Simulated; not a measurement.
Geometry optimisation, RHF/def2-SVP.

Input file:

```yaml
crystal:
  periodic: [false, false, false]
  atoms:
    - { symbol: C, position_ang: [-1.5408, -1.263, 0.3961] }
    - { symbol: O, position_ang: [-0.8776, -0.7331, -0.7185] }
    - { symbol: As, position_ang: [0.8804, -1.0669, -0.4055] }
    - { symbol: Si, position_ang: [1.4727, 1.2057, -0.2265] }
    - { symbol: O, position_ang: [0.7762, 1.7998, 1.2361] }
    - { symbol: H, position_ang: [-1.4503, -2.3003, 0.4889] }
    - { symbol: H, position_ang: [-1.2579, -0.6926, 1.3209] }
    - { symbol: H, position_ang: [-2.6307, -1.0073, 0.2151] }
    - { symbol: H, position_ang: [1.2602, -1.0653, -1.8748] }
    - { symbol: H, position_ang: [0.7886, 1.9135, -1.328] }
    - { symbol: H, position_ang: [2.8461, 1.3856, -0.2338] }
    - { symbol: H, position_ang: [-0.1899, 1.7688, 1.1638] }
basis:
  gaussian: { orbitals: def2-SVP }
hamiltonian:
  xc: hf
relax:
  f_tol: 0.015
  max_steps: 40
```

Run as:

```bash
$ dft run input.yaml --threads 2 --pin off --max-ram 3072MiB --backend cpu --events-out ev --progress --plain --runs-dir out
```

Question: Where does it end, and by what steps?

Answer: It did not converge within its limit. The force dipped under the threshold on the way, but the program's further checks kept it going. After 39 steps the energy has fallen by 0.710 eV; H7 moved furthest, 1.60 Å.

| step | energy less start (eV) | largest force component (eV/Å) | accepted |
| --- | --- | --- | --- |
| 0 | 0.0000 | 3.814 | yes |
| 2 | -0.5223 | 1.002 | yes |
| 4 | -0.5838 | 0.332 | yes |
| 6 | -0.5980 | 0.072 | yes |
| 8 | -0.6077 | 0.351 | yes |
| 10 | -0.6228 | 0.154 | yes |
| 12 | -0.6202 | 1.385 | no |
| 14 | -0.6447 | 0.081 | yes |
| 16 | -0.6582 | 0.239 | yes |
| 18 | -0.6659 | 0.196 | yes |
| 20 | -0.6664 | 0.338 | no |
| 22 | -0.6777 | 0.042 | yes |
| 24 | -0.6801 | 0.044 | yes |
| 26 | -0.6813 | 0.034 | yes |
| 28 | -0.6790 | 0.157 | no |
| 30 | -0.6822 | 0.061 | yes |
| 32 | -0.6831 | 0.015 | yes |
| 34 | -0.6858 | 0.150 | yes |
| 36 | -0.6901 | 0.200 | yes |
| 38 | -0.6957 | 0.477 | yes |
| 39 | -0.7097 | 0.088 | yes |

```xyz
12
Properties=species:S:1:pos:R:3
C -1.536 -1.442 0.687
O -0.581 -0.468 0.394
As 0.914 -0.908 -0.521
Si 1.638 1.383 -0.346
O 0.275 2.229 0.008
H -2.004 -1.833 -0.222
H -1.112 -2.281 1.246
H -2.312 -0.981 1.296
H 0.336 -0.741 -1.913
H 2.240 1.829 -1.619
H 2.657 1.484 0.721
H -0.439 1.673 0.302
```

Run time: 92 s on 2 threads of Arm Neoverse V2 (shared host), peak memory 0.31 GiB.
